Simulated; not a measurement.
Q: Species: Db7+. Configuration: [Rn] 5f12. All-electron calculation, scalar-relativistic Kohn-Sham, BLYP, spin-polarised, spherical densities, finite nucleus; open shells are filled with parallel spins first (spin-orbit coupling, left out, can overturn this in heavy ions); Fermi nuclear charge, rms radius 5.96 fm (estimated from 0.836 A^(1/3) + 0.57 fm). Program: a radial shooting solver on a logarithmic mesh with Libxc functionals. Some entries of the table are withheld. Estimate them.

orbital  occ.  eigenvalue (eV)  r(max) (bohr)
1s down     1        -161740.3       0.006214
1s up       1        -161740.3       0.006214
2s up       1        -32002.32        0.03880
2s down     1        -32002.30        0.03880
2p up       3        -25106.03        0.03476
2p down     3        -25106.01        0.03476
3s up       1        -8486.089         0.1112
3s down     1        -8485.677         0.1112
3p up       3        -6625.828         0.1176
3p down     3        -6625.379         0.1176
3d up       5        -5335.164        0.09689
3d down     5        -5334.803        0.09688
4s up       1        -2399.400         0.2463
4s down     1        -2399.136         0.2463
4p up       3        -1795.361         0.2703
4p down     3        -1795.146         0.2703
4d up       5        -1303.510         0.2727
4d down     5        -1303.265         0.2727
4f up       7        -822.6986         0.2315
4f down     7        -822.3064         0.2315
5s up       1        -650.8804         0.4960
5s down     1        -649.7288         0.4958
5p up       3        -453.5706         0.5599
5p down     3        -452.1465         0.5597
5d up       5        -279.9141         0.6194
5d down     5        -278.3679         0.6191
6s up       1        -176.2249          1.006
6s down     1        -175.1155          1.008
6p up       3        -124.3440          1.202
6p down     3        -123.5906          1.205
5f up       7        -119.3561            (1)
5f down     5        -117.8952            (2)

A: 
(1) 5f up r(max) (bohr): 0.7118
(2) 5f down r(max) (bohr): 0.7118

Time and hardware: the run behind this needed 0.18 s of wall time on one thread (processor not recorded).
